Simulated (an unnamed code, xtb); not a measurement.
# Group exchange: C2H9NSi + SiH3(SH) → CH9NSi2 + CH4S

Species: C2H9NSi `CN(C)[SiH3]`, singlet; SiH3(SH) (sulfanylsilane), singlet; CH9NSi2 `CN([SiH3])[SiH3]`, singlet; CH4S (methanethiol) `CS`, singlet. The partners trade CH3 for SiH3: N–CH3 and S–SiH3 bonds give way to N–SiH3 and S–CH3.

Shapes, held fixed at every level: PBE0-D4/def2-TZVP. Programs: unnamed code, xtb 6.7.1. The zero-point and thermal change to 298 K, harmonic and unscaled (PBE0-D4/def2-TZVP), is -0.5 kJ/mol.

| level | kind | ΔH(298 K) (kJ/mol) | less CCSD(T)/CBS estimate | core time (sum over the molecules) |
| --- | --- | --- | --- | --- |
| GFN2-xTB | semi-empirical | +31.9 | +47.0 | – |
| HF/def2-SVP | Hartree–Fock | -1.9 | +13.2 | – |
| PBE0-D4/def2-TZVPP | global hybrid | -7.2 | +7.9 | 20 s |
| wB97X-V/def2-TZVPP | range-separated hybrid | -11.6 | +3.5 | 44 s |
| B2PLYP/def2-TZVPP | double hybrid | -13.1 | +2.0 | 31 s |
| MP2/def2-TZVPP | perturbation theory | -15.1 | 0.0 | – |
| CCSD(T)/def2-SVP | coupled cluster or CI | -1.8 | +13.3 | 17 s |
| CCSD(T)/CBS estimate | coupled cluster or CI | -15.1 | 0.0 | 8.3 min |

The highest level, CCSD(T)/CBS estimate, gives ΔH(298 K) = -15.1 kJ/mol; the levels span -15.1 to +31.9. They disagree on the sign: 1 of 8 are positive. The column of differences is taken from that level and isn't an error. No measured value is set beside it here. The CBS estimate extrapolates MP2 from def2-TZVPP and def2-QZVPP and adds CCSD(T) − MP2 in the triple-zeta set, cores frozen. Core time is wall time times threads, on shared x86 and Arm servers, and rough.

Time and hardware: wall time on various AMD EPYC, Arm Neoverse and Intel Xeon processors (where recorded). For example: PBE0-D4/def2-TZVP vibrational analysis in the unnamed code (4 runs, 6 to 13 atoms), 7.5 s to 2.6 min each on 2 to 4 threads. Each time covers all that its run computed. Some hosts were shared, so the times are rough. The unnamed code was a development build.
